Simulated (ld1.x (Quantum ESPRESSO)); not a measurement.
# Building the PAW potential for Lu (LDA (PZ), scalar-relativistic).

- Element: lutetium
- Generator: ld1.x (Quantum ESPRESSO) 7.5
- Type: PAW
- Functional: LDA (PZ)
- Relativity: scalar-relativistic
- Frozen core: [Kr] 4d10
- Valence charge: 25
- Reference configuration: 4f14 5s2 5p6 5d1 6s2 6p0
- Partial waves: 5s (bound): rcut 1.70, rcutus 2.25 bohr; 6s (bound): rcut 1.70, rcutus 2.25 bohr; 5p (bound): rcut 1.85, rcutus 2.05 bohr; 6p (bound, empty): rcut 1.85, rcutus 2.05 bohr; 5d (bound): rcut 2.65, rcutus 3.45 bohr; 5d channel at 0.55 Ry: rcut 2.65, rcutus 3.45 bohr; 4f (bound): rcut 1.25, rcutus 1.35 bohr; 4f channel at 2.45 Ry: rcut 1.25, rcutus 1.35 bohr
- Local potential: all-electron potential smoothed inside 2.00 bohr (lloc = -1)
- Core correction: Bessel-smoothed model core inside 0.95 bohr
- Augmentation charge: BESSEL, radius 1.15 bohr

All-electron outer shells of the reference configuration (LDA (PZ), scalar-relativistic, ld1.x):

```json
{"shell": "4p", "level (eV)": "-357.47", "outermost node (bohr)": "0.25", "outermost maximum (bohr)": "0.47"}
{"shell": "4d", "level (eV)": "-191.71", "outermost node (bohr)": "0.23", "outermost maximum (bohr)": "0.48"}
{"shell": "5s", "level (eV)": "-61.19", "outermost node (bohr)": "0.57", "outermost maximum (bohr)": "1.04"}
{"shell": "5p", "level (eV)": "-31.78", "outermost node (bohr)": "0.61", "outermost maximum (bohr)": "1.19"}
{"shell": "4f", "level (eV)": "-9.81", "outermost node (bohr)": "–", "outermost maximum (bohr)": "0.47"}
{"shell": "6s", "level (eV)": "-4.81", "outermost node (bohr)": "1.41", "outermost maximum (bohr)": "3.00"}
{"shell": "5d", "level (eV)": "-1.92", "outermost node (bohr)": "0.68", "outermost maximum (bohr)": "1.84"}
{"shell": "6p", "level (eV)": "-1.40", "outermost node (bohr)": "1.73", "outermost maximum (bohr)": "4.32"}
```

(1) Is the overlap operator S = 1 + Σ q|β⟩⟨β| positive definite (Bessel basis up to 400 Ry)?

## Answers

(1) No: its lowest eigenvalue is -5.177, in the d channel, so the generalised eigenproblem breaks down once the basis is large enough.

Its largest configuration-test error is -56 meV (4f14 5s2 5p6 5d1 6s1 6p0). Test run stopped at test 2 of 9 (negative rho).

The ghost test of this file was not conclusive. Its overlap operator is not positive definite in a basis up to 400 Ry (lowest eigenvalue p -1.07, d -5.18), so the file is unfit for use: the generalised eigenproblem breaks down once the basis is large enough, and its test numbers describe a broken file.

The calculation behind this took 2.3 s (wall time) on one thread (processor not recorded).
